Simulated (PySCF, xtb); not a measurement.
One start, two levels: SiCCl2, start arrangement: cis-bent.

```xyz
4

Si    -0.2306    -1.2095    -0.0403
C      0.3474     0.0155     1.2491
Cl    -0.6574    -0.5438    -2.0259
Cl     0.5407     1.7378     0.8171
```
Charge 0, spin multiplicity 1.

With GFN2-xTB (xtb) the first stationary point (minimum) lies 1.26 eV below the start; the network of the start is kept, and the end is a trans-bent chain Cl–Si–C–Cl; point group Cs.

What does PBE0-D3(BJ)/def2-SVP, restricted, density fitting (PySCF) give from the same start?

A different structure: the first stationary point (minimum) lies 1.86 eV below the start; the atoms rearrange to a network that is planar, 3 bonds (1 C with 3 neighbours, 2 Cl with 1 neighbour, 1 Si with 1 neighbour), SMILES [Si]=C(Cl)Cl; point group Cs.
Distances (Å): Si1–C2 1.747, C2–Cl3 1.759, C2–Cl4 1.713; angles (°): Si1–C2–Cl3 110.0, Si1–C2–Cl4 133.3, Cl3–C2–Cl4 116.7.  Bonds are judged by distance (1.2 times the sum of covalent radii, 1.32 for bridging hydrogen, 1.5 where pieces are held stiffly; atoms across a flat four-ring of two O, N, S or halogen bridges, and doubly bridged s-block atoms, are not joined).
